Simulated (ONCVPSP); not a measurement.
# Ru: ONCV pseudisation with LDA (Perdew-Wang 92), fully relativistic reference atom.

ONCVPSP 4.0.1 was run on this input:

```
# ATOM AND REFERENCE CONFIGURATION
# atsym  z   nc   nv     iexc    psfile
  Ru 44.00    6    3  -001012      upf
#
#   n    l    f
    1    0    2.00
    2    0    2.00
    2    1    6.00
    3    0    2.00
    3    1    6.00
    3    2   10.00
    4    0    2.00
    4    1    6.00
    4    2    6.50
#
# PSEUDOPOTENTIAL AND OPTIMIZATION
# lmax
    2
#
#   l,   rc,      ep,       ncon, nbas, qcut
    0    1.00    0.00    4    7    7.70
    1    1.30    0.00    4    7    5.60
    2    1.70    0.00    4    9   10.80
#
# LOCAL POTENTIAL
# lloc, lpopt,  rc(5),   dvloc0
    4    5    0.90    3.00
#
# VANDERBILT-KLEINMAN-BYLANDER PROJECTORs
# l, nproj, debl
    0    2    3.70
    1    3    1.10
    2    1    2.40
#
# MODEL CORE CHARGE
# icmod, fcfact, rcfact
    3    2.50    1.35
#
# LOG DERIVATIVE ANALYSIS
# epsh1, epsh2, depsh
   -5.00    5.00    0.04
#
# OUTPUT GRID
# rlmax, drl
    6.00    0.01
#
# TEST CONFIGURATIONS
# ncnf
    4
# nvcnf
#   n    l    f
    4
    4    0    2.00
    4    1    6.00
    4    2    7.00
    5    0    1.00
#
    3
    4    0    2.00
    4    1    6.00
    4    2    7.00
#
    3
    4    0    2.00
    4    1    6.00
    4    2    6.00
#
    4
    4    0    2.00
    4    1    6.00
    4    2    7.50
    5    0    0.50
#
```

Command:

```bash
oncvpspr.x < Ru.dat > Ru.out
```

Output (shortened: citation, most of the input echo, consistency checks and plot data are left out):

```
ONCVPSP  (Optimized Norm-Conservinng Vanderbilt PSeudopotential)
relativistic version 4.0.1

#   n    l    f        energy (Ha)
    1    0    2.00    -8.0520470D+02
    2    0    2.00    -1.1620268D+02
    2    1    6.00    -1.0267789D+02    -1.0748154D+02
    3    0    2.00    -2.0856232D+01
    3    1    6.00    -1.6654416D+01    -1.7469933D+01
    3    2   10.00    -1.0477517D+01    -1.0636568D+01
    4    0    2.00    -3.3057137D+00
    4    1    6.00    -2.1658875D+00    -2.2926263D+00
    4    2    6.50    -6.6954675D-01    -6.8260577D-01

Reference configufation results
  iterations    22
  all-electron total energy (Ha)   -4.52649923D+03

Begin loop to  construct optimized pseudo wave functions
and semi-local pseudopoentials for all angular momenta

   Wellstate for l =  0  n =  6 kap= -1
     eigenvalue =   0.3943
     asymptotic potential =   0.8943
     half-point radius =  4.0053

Calculating optimized projector #   1

 for l=   0

    Fraction of norm inside rc  0.516040
    Optimizing pswf for qcut=   7.71 a_B^-1,  ecut=  29.74 Ha
    Residual kinetic energy error=  2.69D-03 Ha
 ERROR pspot:  first pseudo wave function has node,          program will stop
 ERROR pspot: try changing psp parameters for this l
```

The run stopped because the optimised pseudo-wave of the first projector has a node, so the radial equation cannot be inverted for a potential.

The run took about 0.22 s on one core of a shared server CPU.
